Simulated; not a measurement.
Input (B3LYP-D3(BJ)/def2-TZVP):

Input:
```yaml
crystal:
  periodic: [false, false, false]
  atoms:
    - {symbol: Br, position_ang: [-0.00000000, -0.00000000, -1.72518901]}
    - {symbol: H, position_ang: [0.00000000, 0.00000000, 0.00000000]}
    - {symbol: Br, position_ang: [0.00000000, 0.00000000, 1.72518901]}
basis:
  gaussian:
    orbitals: def2-TZVP
hamiltonian:
  xc: b3lyp
  dispersion: d3bj
total_charge: -1
phonons: {temperatures: {t_min: 298.15, t_max: 298.15, t_step: 100}}
```

Output:

```
Functional definition: B3LYP
integrals: 0.04 GiB planned
733 factors; integrals over basis functions are off by at most 3.6e-4 eV
mean field: 0.40 GiB planned
mean field evaluation 1: about -140113.4614 eV, gradient 2.1e1 eV
mean field evaluation 2: about -140113.4519 eV, gradient 2.0e1 eV
mean field evaluation 4: about -140113.9054 eV, gradient 2.5e-1 eV
mean field evaluation 8: about -140113.9143 eV, gradient 1.3e-3 eV
mean field -140113.91434176 eV, -5149.0913794373 hartree, gradient 6.3e-6 eV, S^2 0.000000; 0 other end points of the search recorded, 0 dependent functions left out
the calculation of the forces begins
reference -140113.91451915 eV, -5149.0913859563 hartree; 36, 36 occupied and 66, 66 virtual orbitals, 733 factors
these checks for a lower state are left out or cut short: stability, starts, cluster_reference, orbital_swaps, neighbouring_geometries, increment
integrals: 0.04 GiB planned
733 factors; integrals over basis functions are off by at most 3.6e-4 eV
mean field: 0.40 GiB planned
mean field evaluation 16: about -140113.9143 eV, gradient 9.3e-6 eV
mean field -140113.91434032 eV, -5149.0913793845 hartree, gradient 8.0e-7 eV, S^2 0.000000; 0 other end points of the search recorded, 0 dependent functions left out
the calculation of the forces begins
reference -140113.91451771 eV, -5149.0913859035 hartree; 36, 36 occupied and 66, 66 virtual orbitals, 733 factors
these checks for a lower state are left out or cut short: stability, starts, cluster_reference, orbital_swaps, neighbouring_geometries, increment
integrals: 0.04 GiB planned
733 factors; integrals over basis functions are off by at most 3.6e-4 eV
mean field: 0.40 GiB planned
mean field -140113.91434032 eV, -5149.0913793845 hartree, gradient 8.0e-7 eV, S^2 0.000000; 0 other end points of the search recorded, 0 dependent functions left out
the calculation of the forces begins
reference -140113.91451771 eV, -5149.0913859035 hartree; 36, 36 occupied and 66, 66 virtual orbitals, 733 factors
these checks for a lower state are left out or cut short: stability, starts, cluster_reference, orbital_swaps, neighbouring_geometries, increment
integrals: 0.04 GiB planned
733 factors; integrals over basis functions are off by at most 3.6e-4 eV
mean field: 0.40 GiB planned
mean field evaluation 32: about -140113.9143 eV, gradient 1.2e-6 eV
mean field -140113.91434032 eV, -5149.0913793845 hartree, gradient 8.0e-7 eV, S^2 0.000000; 0 other end points of the search recorded, 0 dependent functions left out
the calculation of the forces begins
reference -140113.91451771 eV, -5149.0913859035 hartree; 36, 36 occupied and 66, 66 virtual orbitals, 733 factors
these checks for a lower state are left out or cut short: stability, starts, cluster_reference, orbital_swaps, neighbouring_geometries, increment
integrals: 0.04 GiB planned
733 factors; integrals over basis functions are off by at most 3.6e-4 eV
mean field: 0.40 GiB planned
mean field -140113.91434032 eV, -5149.0913793845 hartree, gradient 8.0e-7 eV, S^2 0.000000; 0 other end points of the search recorded, 0 dependent functions left out
the calculation of the forces begins
reference -140113.91451771 eV, -5149.0913859035 hartree; 36, 36 occupied and 66, 66 virtual orbitals, 733 factors
these checks for a lower state are left out or cut short: stability, starts, cluster_reference, orbital_swaps, neighbouring_geometries, increment
integrals: 0.04 GiB planned
733 factors; integrals over basis functions are off by at most 3.5e-4 eV
mean field: 0.40 GiB planned
mean field -140113.91424510 eV, -5149.0913758851 hartree, gradient 1.7e-6 eV, S^2 0.000000; 0 other end points of the search recorded, 0 dependent functions left out
the calculation of the forces begins
reference -140113.91442242 eV, -5149.0913824018 hartree; 36, 36 occupied and 66, 66 virtual orbitals, 733 factors
these checks for a lower state are left out or cut short: stability, starts, cluster_reference, orbital_swaps, neighbouring_geometries, increment
integrals: 0.04 GiB planned
733 factors; integrals over basis functions are off by at most 3.6e-4 eV
mean field: 0.40 GiB planned
mean field -140113.91439980 eV, -5149.0913815704 hartree, gradient 1.7e-6 eV, S^2 0.000000; 0 other end points of the search recorded, 0 dependent functions left out
the calculation of the forces begins
reference -140113.91457726 eV, -5149.0913880919 hartree; 36, 36 occupied and 66, 66 virtual orbitals, 733 factors
these checks for a lower state are left out or cut short: stability, starts, cluster_reference, orbital_swaps, neighbouring_geometries, increment
integrals: 0.04 GiB planned
733 factors; integrals over basis functions are off by at most 3.6e-4 eV
mean field: 0.40 GiB planned
mean field -140113.91433590 eV, -5149.0913792220 hartree, gradient 1.6e-6 eV, S^2 0.000000; 0 other end points of the search recorded, 0 dependent functions left out
the calculation of the forces begins
reference -140113.91451329 eV, -5149.0913857410 hartree; 36, 36 occupied and 66, 66 virtual orbitals, 733 factors
these checks for a lower state are left out or cut short: stability, starts, cluster_reference, orbital_swaps, neighbouring_geometries, increment
integrals: 0.04 GiB planned
733 factors; integrals over basis functions are off by at most 3.6e-4 eV
mean field: 0.40 GiB planned
mean field evaluation 64: about -140113.9143 eV, gradient 8.0e-2 eV
mean field -140113.91433590 eV, -5149.0913792220 hartree, gradient 1.6e-6 eV, S^2 0.000000; 0 other end points of the search recorded, 0 dependent functions left out
the calculation of the forces begins
reference -140113.91451329 eV, -5149.0913857410 hartree; 36, 36 occupied and 66, 66 virtual orbitals, 733 factors
these checks for a lower state are left out or cut short: stability, starts, cluster_reference, orbital_swaps, neighbouring_geometries, increment
integrals: 0.04 GiB planned
733 factors; integrals over basis functions are off by at most 3.6e-4 eV
mean field: 0.40 GiB planned
mean field -140113.91433590 eV, -5149.0913792220 hartree, gradient 1.6e-6 eV, S^2 0.000000; 0 other end points of the search recorded, 0 dependent functions left out
the calculation of the forces begins
reference -140113.91451329 eV, -5149.0913857410 hartree; 36, 36 occupied and 66, 66 virtual orbitals, 733 factors
these checks for a lower state are left out or cut short: stability, starts, cluster_reference, orbital_swaps, neighbouring_geometries, increment
integrals: 0.04 GiB planned
733 factors; integrals over basis functions are off by at most 3.6e-4 eV
mean field: 0.40 GiB planned
mean field -140113.91433590 eV, -5149.0913792220 hartree, gradient 1.6e-6 eV, S^2 0.000000; 0 other end points of the search recorded, 0 dependent functions left out
the calculation of the forces begins
reference -140113.91451329 eV, -5149.0913857410 hartree; 36, 36 occupied and 66, 66 virtual orbitals, 733 factors
these checks for a lower state are left out or cut short: stability, starts, cluster_reference, orbital_swaps, neighbouring_geometries, increment
integrals: 0.04 GiB planned
733 factors; integrals over basis functions are off by at most 3.6e-4 eV
mean field: 0.40 GiB planned
mean field -140113.91433460 eV, -5149.0913791745 hartree, gradient 9.4e-7 eV, S^2 0.000000; 0 other end points of the search recorded, 0 dependent functions left out
the calculation of the forces begins
reference -140113.91451200 eV, -5149.0913856935 hartree; 36, 36 occupied and 66, 66 virtual orbitals, 733 factors
these checks for a lower state are left out or cut short: stability, starts, cluster_reference, orbital_swaps, neighbouring_geometries, increment
integrals: 0.04 GiB planned
733 factors; integrals over basis functions are off by at most 3.6e-4 eV
mean field: 0.40 GiB planned
mean field evaluation 96: about -140113.9143 eV, gradient 9.4e-7 eV
mean field -140113.91433460 eV, -5149.0913791745 hartree, gradient 9.4e-7 eV, S^2 0.000000; 0 other end points of the search recorded, 0 dependent functions left out
the calculation of the forces begins
reference -140113.91451200 eV, -5149.0913856935 hartree; 36, 36 occupied and 66, 66 virtual orbitals, 733 factors
Total energy: -140114.00903939 eV, -5149.0948595113 hartree
Atom 0 at    -0.000000    -0.000000    -1.725189 Å, force     0.000000    -0.000000     0.000033 eV/Å
Atom 1 at     0.000000     0.000000     0.000000 Å, force    -0.000000     0.000000     0.000000 eV/Å
Atom 2 at     0.000000     0.000000     1.725189 Å, force     0.000000    -0.000000    -0.000033 eV/Å
Dipole moment:     0.000000     0.000000     0.000000 e Å
Vibrations: 195.77 713.60 713.60 788.93 cm⁻¹, zero-point energy 0.149519 eV
```

It need not be the lowest isomer of its formula.
